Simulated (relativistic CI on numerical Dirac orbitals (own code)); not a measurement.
**Line list: Electric-dipole lines, Lv⁸⁸⁺**

Computed by Dirac-Coulomb-Breit CI, separate exchange-only KLI orbitals for each configuration, a model potential for QED, unscaled Slater integrals (own radial code, finite nucleus).

CI space (outside the closed core [Ne]): 3s²3p⁶3d¹⁰, 3s²3p⁶3d⁹4s, 3s²3p⁶3d⁹4p, 3s²3p⁶3d⁹4d, 3s²3p⁵3d¹⁰4s, 3s²3p⁶3d⁸4s², 3s²3p⁶3d⁹4f, 3s²3p⁶3d⁸4s4p, 3s²3p⁵3d¹⁰4p, 3s²3p⁶3d⁸4s4d, 3s²3p⁶3d⁹5s, 3s²3p⁶3d⁸4p², 3s²3p⁵3d⁹4s², 3s²3p⁵3d¹⁰4d, 3s²3p⁶3d⁹5p, 3s²3p⁶3d⁸4p4d, 3s²3p⁵3d¹⁰4f, 3s²3p⁵3d⁹4s4p, 3s²3p⁶3d⁹5d, 3s²3p⁶3d⁹5f, 3s3p⁶3d¹⁰4s, 3s²3p⁶3d⁹5g, 3s²3p⁶3d⁸4d², 3s²3p⁵3d⁹4s4d, 3s²3p⁵3d⁹4p², 3s²3p⁴3d¹⁰4s², 3s²3p⁶3d⁹6s, 3s3p⁶3d⁹4s², 3s²3p⁶3d⁹6p, 3s²3p⁵3d¹⁰5s, 3s3p⁶3d¹⁰4p, 3s²3p⁵3d⁹4p4d, 3s²3p⁶3d⁹6d, 3s²3p⁴3d¹⁰4s4p, 3s²3p⁵3d¹⁰5p, 3s3p⁶3d⁹4s4p. Levels of other configurations are missing.

```
λ vac (nm)                   Lower                    Upper   A (s⁻¹)  E lower (eV)  E upper (eV)
   0.13055      3s²3p⁶3d¹⁰ ¹S0 [1]   3s²3p⁶3d⁹5f ¹P°1 [192]  1.22e+15          0.00       9497.32
   0.13804      3s²3p⁶3d¹⁰ ¹S0 [1]   3s²3p⁶3d⁹5f ¹P°1 [135]  1.24e+15          0.00       8981.93
   0.16810      3s²3p⁶3d¹⁰ ¹S0 [1]   3s²3p⁵3d¹⁰4d ¹P°1 [69]  1.02e+15          0.00       7375.69
   0.17755      3s²3p⁶3d¹⁰ ¹S0 [1]    3s²3p⁶3d⁹4f ¹P°1 [59]  2.85e+15          0.00       6983.13
   0.19059      3s²3p⁶3d¹⁰ ¹S0 [1]    3s²3p⁶3d⁹4f ¹P°1 [47]  2.68e+15          0.00       6505.28
   0.22819     3s²3p⁶3d⁹4s ³D3 [2]  3s²3p⁵3d⁹4s² ³F°4 [200]  2.25e+14       4146.44       9579.73
   0.22841      3s²3p⁶3d¹⁰ ¹S0 [1]   3s²3p⁵3d¹⁰4s ¹P°1 [11]  3.22e+14          0.00       5428.04
   0.22849    3s²3p⁶3d⁹4p ³P°2 [4]  3s²3p⁵3d⁹4s4p ³D3 [233]  2.14e+14       4358.48       9784.80
   0.22860    3s²3p⁶3d⁹4p ³F°3 [5]  3s²3p⁵3d⁹4s4p ³G4 [232]  2.15e+14       4359.84       9783.51
   0.30215     3s²3p⁶3d⁹4s ³D2 [7]  3s²3p⁵3d¹⁰4s ³P°1 [117]  3.36e+14       4708.44       8811.77
   0.38701   3s²3p⁶3d⁹4p ³F°4 [12]    3s²3p⁶3d⁹5d ³G5 [112]  8.03e+13       5586.28       8789.93
   0.40778    3s²3p⁶3d⁹4d ³G4 [19]   3s²3p⁶3d⁹5f ³H°5 [125]  1.54e+14       5880.63       8921.11
   0.43236    3s²3p⁶3d⁹4d ³G5 [23]   3s²3p⁶3d⁹5f ³H°6 [130]  1.67e+14       6090.58       8958.21
   0.43282    3s²3p⁶3d⁹4d ³D3 [24]   3s²3p⁶3d⁹5f ³F°4 [132]  1.21e+14       6099.13       8963.70
   0.43316    3s²3p⁶3d⁹4d ³F4 [26]   3s²3p⁶3d⁹5f ³G°5 [133]  1.42e+14       6102.49       8964.79
   0.46723   3s²3p⁶3d⁹4f ³H°4 [56]    3s²3p⁶3d⁹5g ³I5 [201]  2.85e+14       6941.25       9594.85
   0.46758   3s²3p⁶3d⁹4f ³H°5 [34]    3s²3p⁶3d⁹5g ³I6 [138]  2.84e+14       6381.58       9033.19
   0.46788   3s²3p⁶3d⁹4f ³D°2 [35]    3s²3p⁶3d⁹5g ³F3 [140]  1.72e+14       6386.84       9036.74
   0.46864   3s²3p⁶3d⁹4f ³F°3 [36]    3s²3p⁶3d⁹5g ³G4 [142]  2.03e+14       6392.11       9037.74
   0.46886   3s²3p⁶3d⁹4f ³G°4 [37]    3s²3p⁶3d⁹5g ³H5 [141]  2.42e+14       6393.22       9037.58
   0.46918   3s²3p⁶3d⁹4f ³G°3 [58]    3s²3p⁶3d⁹5g ³H4 [205]  2.53e+14       6956.28       9598.85
   0.47638   3s²3p⁶3d⁹4f ³H°6 [40]    3s²3p⁶3d⁹5g ³I7 [143]  2.87e+14       6448.76       9051.38
   0.47665   3s²3p⁶3d⁹4f ¹D°2 [42]    3s²3p⁶3d⁹5g ¹F3 [144]  2.12e+14       6452.60       9053.75
   0.47698   3s²3p⁶3d⁹4f ³H°5 [61]    3s²3p⁶3d⁹5g ³I6 [207]  2.87e+14       7014.25       9613.59
   0.47777   3s²3p⁶3d⁹4f ³F°3 [62]    3s²3p⁶3d⁹5g ³F4 [208]  2.55e+14       7021.03       9616.12
   0.47781   3s²3p⁶3d⁹4f ³F°4 [43]    3s²3p⁶3d⁹5g ³G5 [148]  2.37e+14       6461.24       9056.06
   0.47802   3s²3p⁶3d⁹4f ³G°4 [63]    3s²3p⁶3d⁹5g ³H5 [209]  2.66e+14       7023.30       9617.01
   0.47835   3s²3p⁶3d⁹4f ³G°5 [44]    3s²3p⁶3d⁹5g ³H6 [147]  2.58e+14       6464.03       9055.95
   0.47864   3s²3p⁶3d⁹4f ³D°3 [45]    3s²3p⁶3d⁹5g ³F4 [146]  2.20e+14       6465.59       9055.95
   0.54743   3s²3p⁶3d⁹4p ³F°4 [12]     3s²3p⁶3d⁹5s ³D3 [80]  7.63e+13       5586.28       7851.12
   0.81013    3s²3p⁶3d⁹4p ³P°2 [4]     3s²3p⁶3d⁹4d ³F3 [21]  2.07e+13       4358.48       5888.91
   0.81085    3s²3p⁶3d⁹4p ³F°3 [5]     3s²3p⁶3d⁹4d ³F3 [21]  2.64e+13       4359.84       5888.91
   0.81116    3s²3p⁶3d⁹4p ³P°2 [4]     3s²3p⁶3d⁹4d ³D2 [20]  3.77e+13       4358.48       5886.96
   0.81364   3s²3p⁵3d¹⁰4p ³D2 [17]   3s²3p⁵3d¹⁰4d ³F°3 [66]  4.64e+13       5637.25       7161.06
   0.81449    3s²3p⁶3d⁹4p ³F°2 [8]     3s²3p⁶3d⁹4d ³G3 [38]  4.65e+13       4916.78       6439.01
   0.81493    3s²3p⁶3d⁹4p ³P°2 [4]     3s²3p⁶3d⁹4d ³P1 [18]  5.40e+13       4358.48       5879.88
   0.81526    3s²3p⁶3d⁹4p ³F°3 [5]     3s²3p⁶3d⁹4d ³G4 [19]  4.62e+13       4359.84       5880.63
   0.85513     3s²3p⁶3d⁹4s ³D3 [2]    3s²3p⁶3d⁹4p ³D°3 [14]  2.33e+13       4146.44       5596.33
   0.85774     3s²3p⁶3d⁹4s ¹D2 [3]    3s²3p⁶3d⁹4p ¹P°1 [15]  4.85e+13       4150.85       5596.33
   0.85774     3s²3p⁶3d⁹4s ¹D2 [3]    3s²3p⁶3d⁹4p ³D°3 [14]  1.83e+13       4150.85       5596.33
   0.85889  3s²3p⁵3d¹⁰4s ³P°2 [10]    3s²3p⁵3d¹⁰4p ³D3 [52]  4.05e+13       5421.32       6864.86
   0.85977     3s²3p⁶3d⁹4s ¹D2 [3]    3s²3p⁶3d⁹4p ¹D°2 [13]  3.33e+13       4150.85       5592.90
   0.86077     3s²3p⁶3d⁹4s ³D2 [7]    3s²3p⁶3d⁹4p ³F°3 [28]  4.12e+13       4708.44       6148.82
   0.86109     3s²3p⁶3d⁹4s ³D3 [2]    3s²3p⁶3d⁹4p ³F°4 [12]  4.10e+13       4146.44       5586.28
    2.4585   3s²3p⁶3d⁹4p ³F°4 [12]     3s²3p⁶3d⁹4d ³G5 [23]  2.45e+12       5586.28       6090.58
```

Terms are leading LS components. Brackets give the number of a level in order of energy, since labels repeat. The list gives strong lines, with weight on those to low levels, without lines whose two gauges differ by over a factor of 2.5, among the lowest 400 of 2365 levels, so that lines to higher ones, which can be the strongest, are missing. Levels whose partners in the same complex of configurations lie outside the list can be far off, and so can their lines. Rates are taken at the computed energies, electric ones in the length gauge.

At this charge energies of transitions that change n are usually good to better than 1 %, and those within a shell (Δn = 0) to a few per cent.

LS names give the leading component of a level, which can be under half, so a name can repeat, a term be missing and a line seem to break the LS rules.

Cost: the calculation behind this took 4.3 s of wall time on one thread (processor not recorded).
